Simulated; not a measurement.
```yaml
crystal:
  periodic: [false, false, false]
  atoms:
    - {symbol: Si, position_ang: [0.005779, -0.002323, 0.515465]}
    - {symbol: C, position_ang: [0.028276, -0.010746, 2.395127]}
    - {symbol: H, position_ang: [0.687724, -0.803936, 2.784343]}
    - {symbol: H, position_ang: [-0.979089, -0.184338, 2.808134]}
    - {symbol: H, position_ang: [0.391290, 0.949568, 2.797085]}
    - {symbol: N, position_ang: [1.639007, -0.072289, -0.087766]}
    - {symbol: C, position_ang: [2.024364, -0.818337, -1.262179]}
    - {symbol: C, position_ang: [2.675406, 0.800227, 0.413762]}
    - {symbol: H, position_ang: [2.288883, -0.159759, -2.118382]}
    - {symbol: H, position_ang: [1.200530, -1.473093, -1.583897]}
    - {symbol: H, position_ang: [2.909187, -1.457869, -1.065220]}
    - {symbol: H, position_ang: [2.339765, 1.326050, 1.321304]}
    - {symbol: H, position_ang: [3.593236, 0.235332, 0.675881]}
    - {symbol: H, position_ang: [2.973098, 1.575497, -0.325248]}
    - {symbol: N, position_ang: [-0.757560, 1.458344, -0.050252]}
    - {symbol: C, position_ang: [-0.328645, 2.174788, -1.228210]}
    - {symbol: C, position_ang: [-2.017197, 1.920341, 0.485249]}
    - {symbol: H, position_ang: [-1.049972, 2.084231, -2.069843]}
    - {symbol: H, position_ang: [0.642273, 1.789813, -1.574768]}
    - {symbol: H, position_ang: [-0.210399, 3.258612, -1.023338]}
    - {symbol: H, position_ang: [-2.285255, 1.360724, 1.395080]}
    - {symbol: H, position_ang: [-1.975571, 2.995325, 0.755295]}
    - {symbol: H, position_ang: [-2.855655, 1.800362, -0.234854]}
    - {symbol: N, position_ang: [-0.883205, -1.384835, -0.063142]}
    - {symbol: C, position_ang: [-0.633650, -2.716853, 0.437110]}
    - {symbol: C, position_ang: [-1.748418, -1.349565, -1.218386]}
    - {symbol: H, position_ang: [-1.575288, -3.228564, 0.723031]}
    - {symbol: H, position_ang: [0.010580, -2.685882, 1.329782]}
    - {symbol: H, position_ang: [-0.128282, -3.364866, -0.311621]}
    - {symbol: H, position_ang: [-1.913894, -0.309607, -1.537797]}
    - {symbol: H, position_ang: [-1.328617, -1.907930, -2.083754]}
    - {symbol: H, position_ang: [-2.738686, -1.798420, -0.997993]}
basis:
  gaussian: {orbitals: def2-TZVP}
magnetization: {spin_polarized: true, initial_magnetization: 2}
hamiltonian: {xc: pbe0, dispersion: d4}
scf: {omitted_lower_state_checks: [starts]}
output: {orbitals: {seedname: orbitals}}
```

```sh
$ dft run in.yaml --threads 4 --pin off --events-out ev --progress --plain --max-ram 6963MiB
```

(1) Does this run fit into the memory that it is given?

Answers

(1) No. It has 473 basis functions, and the program plans for 6.98 GiB where 6.79 GiB are given.

The PBE0-D4/def2-TZVP single point behind this (32 atoms in its input) lasted 12 s of wall time on 4 threads of Arm Neoverse V2. The host was shared with other jobs. The program was a development build.
